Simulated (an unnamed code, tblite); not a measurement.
Removing and adding an electron: Ti(NEt2)(OMe)3 (C₇H₁₉NO₃Ti). Charge 0, multiplicity 1. Geometry: r2SCAN-D4/def2-SVP. The unnamed code, gas phase; energy differences of separate SCF runs; the oxidised species was run as a doublet alone; the reduced species was run as a doublet alone.

```xyz
31

Ti   -0.409    0.462    0.533
N     0.383   -0.824   -0.616
C    -0.211   -2.155   -0.556
C    -1.184   -2.449   -1.697
C     1.476   -0.700   -1.560
C     2.134    0.671   -1.544
H    -0.750   -2.263    0.402
H     0.599   -2.915   -0.539
H    -2.021   -1.734   -1.662
H    -0.697   -2.362   -2.681
H    -1.594   -3.468   -1.613
H     2.239   -1.476   -1.330
H     1.132   -0.923   -2.593
H     1.427    1.452   -1.858
H     2.490    0.924   -0.531
H     3.000    0.689   -2.224
O     0.507    0.433    2.087
C     1.515   -0.246    2.765
H     2.292    0.458    3.118
H     2.006   -0.999    2.118
H     1.112   -0.769    3.653
O    -2.121   -0.043    0.787
C    -3.429    0.321    1.085
H    -3.610    0.301    2.177
H    -4.139   -0.385    0.615
H    -3.668    1.337    0.717
O    -0.267    2.141   -0.092
C     0.322    3.369    0.200
H     0.791    3.361    1.203
H    -0.430    4.178    0.175
H     1.105    3.613   -0.543
```

The xTB rows come from tblite. HOMO above LUMO, or a gap near zero within one spin, warns that the state may not be the lowest or that an electron is smeared out.

Question: Estimate orbital energies and vertical ionisation energies and electron affinities at: GFN1-xTB; GFN2-xTB; PBE-D4/def2-SVP; PBE0-D4/def2-SVP.

Answer: 
| level | −HOMO (eV) | vertical IE (eV) | −LUMO (eV) | vertical EA (eV) | HOMO–LUMO gap (eV) | IE − EA (eV) | remarks |
| --- | --- | --- | --- | --- | --- | --- | --- |
| GFN1-xTB | 10.13 | 12.92 | 8.15 | 5.45 | 1.98 | 7.47 | – |
| GFN2-xTB | 8.73 | 11.71 | 6.18 | 3.45 | 2.54 | 8.27 | – |
| PBE-D4/def2-SVP | 4.74 | 7.31 | 1.46 | -1.00 | 3.28 | 8.31 | HOMO above zero (-1 doublet), gap within one spin near zero (-1 doublet) |
| PBE0-D4/def2-SVP | 6.05 | 7.58 | 0.60 | -0.75 | 5.45 | 8.34 | HOMO above zero (-1 doublet) |

   A HOMO above zero means that the electron is unbound at that level or that self-interaction error raises the level; the energy of removing that electron tells which. Raw xTB energy differences between charge states are shifted by several eV; the methods need an empirical correction for them. Sets without diffuse functions give affinities that are too small. A negative affinity means that the extra electron isn't bound; its size then hangs on the basis.

Wall times with 31 atoms in the input: PBE-D4/def2-SVP single point in the unnamed code (3 runs), 8.5 to 23 s each on 4 threads; PBE0-D4/def2-SVP single point in the unnamed code (3 runs), 16 to 55 s each on 4 threads. They ran on Arm Neoverse V1. The hosts were shared, so the times are rough. The unnamed code was a development build.
